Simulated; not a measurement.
The numbers below are computed, except where a source is named.
A nucleus of charge 84.75 with 82 electrons, 82 electrons, occupied as [Hg] 6p2. Code: a radial shooting solver on a logarithmic mesh with Libxc functionals. Model: scalar-relativistic Kohn-Sham, LDA (Slater exchange, Perdew-Wang correlation), spin-polarised, spherical densities, finite nucleus; open shells are filled with parallel spins first (spin-orbit coupling, left out, can overturn this in heavy ions); Fermi nuclear charge, rms radius 5.5628 fm.

Normalised radial functions P(r) = r R(r), r in bohr:

| r | 5d up | 5d down | 6p up |
|---|---|---|---|
| 0.002644 | 0.0002 | 0.0002 | 0.0062 |
| 0.004138 | 0.0006 | 0.0006 | 0.0127 |
| 0.006477 | 0.0021 | 0.0021 | 0.0252 |
| 0.01014 | 0.0066 | 0.0067 | 0.0475 |
| 0.01587 | 0.0204 | 0.0205 | 0.0816 |
| 0.02483 | 0.0577 | 0.0580 | 0.1185 |
| 0.03918 | 0.1456 | 0.1462 | 0.1205 |
| 0.06133 | 0.2894 | 0.2907 | 0.0274 |
| 0.09599 | 0.3874 | 0.3892 | -0.1378 |
| 0.1502 | 0.1716 | 0.1723 | -0.1368 |
| 0.2351 | -0.3820 | -0.3838 | 0.1583 |
| 0.3681 | -0.4842 | -0.4863 | 0.1864 |
| 0.5761 | 0.3605 | 0.3625 | -0.2875 |
| 0.9016 | 1.0578 | 1.0624 | -0.2544 |
| 1.411 | 0.7836 | 0.7821 | 0.4682 |
| 2.209 | 0.2461 | 0.2394 | 0.7679 |
| 3.485 | 0.0259 | 0.0245 | 0.3623 |
| 5.455 | 0.0006 | 0.0005 | 0.0484 |

5d up: eigenvalue -65.207 eV, 2 radial nodes at r = 0.175, 0.492 bohr, <r> = 1.13 bohr, 90 % of the charge inside 1.68 bohr. 5d down: eigenvalue -64.865 eV, 2 radial nodes at r = 0.175, 0.492 bohr, <r> = 1.12 bohr, 90 % of the charge inside 1.67 bohr. 6p up: eigenvalue -30.361 eV, 4 radial nodes at r = 0.0663, 0.190, 0.447, 1.07 bohr, <r> = 2.29 bohr, 90 % of the charge inside 3.29 bohr.

The run behind this needed 0.22 s on one thread (processor not recorded).
